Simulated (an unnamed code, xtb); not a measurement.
PBE against CCSD(T) for AsH2, multiplicity 2. Each level is taken at its own relaxed geometries (xtb for GFN1-xTB; the unnamed code for the rest; where no basis is named, def2-TZVP; correlated levels with the program's default frozen cores; DFT functionals carry a dispersion term only where D3 is named).

The structure compared is the lowest at CCSD(T) among those that both levels reach and that pass the checks made (modes over 15 cm⁻¹, clear bonding, no singlet with degenerate open orbitals and, where defined, T1 under 0.022 for singlets or 0.03 for open shells and <S²> within 0.1 of the pure value). Its geometry at CCSD(T):

```xyz
3

As     0.0000     0.0000    -0.7113
H      1.0887     0.0000     0.3556
H     -1.0887     0.0000     0.3556
```
Charge 0, spin multiplicity 2.

| quantity | GFN1-xTB | HF/6-31G* | HF | PBE | MP2 | CCSD(T) | PBE − CCSD(T) |
|---|---|---|---|---|---|---|---|
| mean As–H bond (Å) | 1.503 | 1.518 | 1.515 | 1.541 | 1.513 | 1.524 | +0.016 |
| highest mode (cm⁻¹) | 2050 | 2329 | 2308 | 2124 | 2302 | 2221 | -97 |
| harmonic zero-point energy (kcal/mol) | 7.35 | 8.24 | 8.16 | 7.43 | 8.06 | 7.80 | -0.37 |

The ab initio and DFT runs are unrestricted. Only some starts were tried; other isomers or loose complexes may lie lower. Modes are matched by rank, not by symmetry. 

CCSD(T) is a level with limits of its own, so these are differences from it and not errors. Atoms up to krypton are treated without relativity. Differences are taken before rounding.
Like structures have the same bonds, angles within 12° and torsions within 30°; open shells and d-metal species must also agree within 0.045 Å and 12 % in the top mode, and such a diatomic may not be both longer by over 0.015 Å and stiffer by over 3 % at one level, to screen out the grossest mismatches of electronic state.
GFN1-xTB: This xTB method has no spin polarisation; the multiplicity only sets the occupations.
Bonds are judged by distance (1.2 times the sum of covalent radii, 1.32 for bridging hydrogen, 1.5 where pieces are held stiffly; atoms across a flat four-ring of two O, N, S or halogen bridges, and doubly bridged s-block atoms, are not joined).
